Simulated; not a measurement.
Reactions of `BC([SiH3])[SiH2]Cl`.

Program: an electronic-structure code. Geometries: PBE0-D4/def2-TZVP. ΔE: electronic, gas phase. CBS: MP2 limit from def2 TZ/QZ plus the TZ coupled-cluster correction, frozen cores. This one scheme is used for every species. Functionals use def2-TZVPP. For Ge outer-core shells are correlated without core-valence functions, which leaves a few kJ/mol of doubt a bond. Scalar relativity is left out up to krypton. One conformer a species, not always the lowest. Close contacts that the SMILES don't draw, and that count in the energies: Cl···B 2.25 Å in `B[SiH2][SiH](C)Cl`.

```tsv
reaction	CCSD(T)/CBS(def2) (kJ/mol)
`BC([SiH3])[SiH2]Cl` + `B[SiH2]N` → `B[SiH2]N[SiH3]` + `BC[SiH2]Cl`	?
`BC([SiH3])[SiH2]Cl` + `BN` → `BN[SiH2]Cl` + `BC[SiH3]`	-29
`BC([SiH3])[SiH2]Cl` + `N[SiH2]N` → `N[SiH2]N[SiH2]Cl` + `BC[SiH3]`	?
`BC([SiH3])[SiH2]Cl` + `C=N` → `C=N[SiH2]Cl` + `BC[SiH3]`	?
`BC([SiH3])[SiH2]Cl` + `CC(O)F` → `BOC(C)F` + `[SiH3]C[SiH2]Cl`	-106
`BC([SiH3])[SiH2]Cl` + `C=O` → `BC(C=O)[SiH2]Cl` + SiH₄	25
`BC([SiH3])[SiH2]Cl` + `[NH2][GeH2][Cl]` → `Cl[SiH2][NH][GeH2][Cl]` + `BC[SiH3]`	-48
`BC([SiH3])[SiH2]Cl` → `B[SiH2][SiH](C)Cl`	56
`BC([SiH3])[SiH2]Cl` → `CB[SiH2][SiH2]Cl`	44
`BC([SiH3])[SiH2]Cl` + `COC(O)S` → `BSC(O)OC` + `[SiH3]C[SiH2]Cl`	-80
```

Q: Fill in the missing values. (An estimate is asked.)

A: the program gave: `BC([SiH3])[SiH2]Cl` + `B[SiH2]N` → `B[SiH2]N[SiH3]` + `BC[SiH2]Cl`: -36.8 kJ/mol; `BC([SiH3])[SiH2]Cl` + `N[SiH2]N` → `N[SiH2]N[SiH2]Cl` + `BC[SiH3]`: -52.1 kJ/mol; `BC([SiH3])[SiH2]Cl` + `C=N` → `C=N[SiH2]Cl` + `BC[SiH3]`: -27.9 kJ/mol.

Largest T1 diagnostic: 0.015, for `C=O`.

Wall times of runs on species here (4 to 13 atoms): PBE0-D4/def2-TZVPP single point (23 runs), 0.35 to 10 s each on 2 to 4 threads, plus one NVIDIA H100 GPU for 2 of the runs; PBE0-D4/def2-TZVP vibrational analysis (14 runs), 4 s to 3.9 min each on 2 to 4 threads. They ran on various AMD EPYC, Arm Neoverse and Intel Xeon processors (where recorded). Some hosts and some GPUs were shared with other jobs. The program was a development build.
